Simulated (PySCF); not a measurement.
Ligands exchanged one at a time, In CH3-SH. Isolated molecules, 0 K electronic values unless said otherwise. One relaxed conformer stands for each flexible species; it need not be the lowest. Strings in code marks are SMILES.

The S1 excitation (TDA) from two functionals at the same geometries (PBE0-D4/def2-TZVP), both in PySCF: PBE-D3(BJ)/def2-TZVP and B3LYP-D3(BJ)/def2-TZVP. B3LYP has the VWN-RPA correlation part, as in Gaussian. Excitations are Tamm–Dancoff values on a coarser integration grid. The basis has no diffuse functions, so Rydberg states are missing or too high.

```csv
species,PBE-D3(BJ)/def2-TZVP (eV),B3LYP-D3(BJ)/def2-TZVP (eV)
0 of 3 CH3 replaced by SH,4.35,4.56
1 of 3 CH3 replaced by SH (`[CH3][In]([SH])[CH3]` (C–In–S–H torsion 0°)),4.68,4.97
2 of 3 CH3 replaced by SH,4.34,4.71
```

Over these rows, drawn at random from the members with no instability flagged (it was tested for open shells, ions and some series alone), PBE minus B3LYP-D3(BJ): mean -0.29 eV, from -0.37 eV to -0.21 eV.
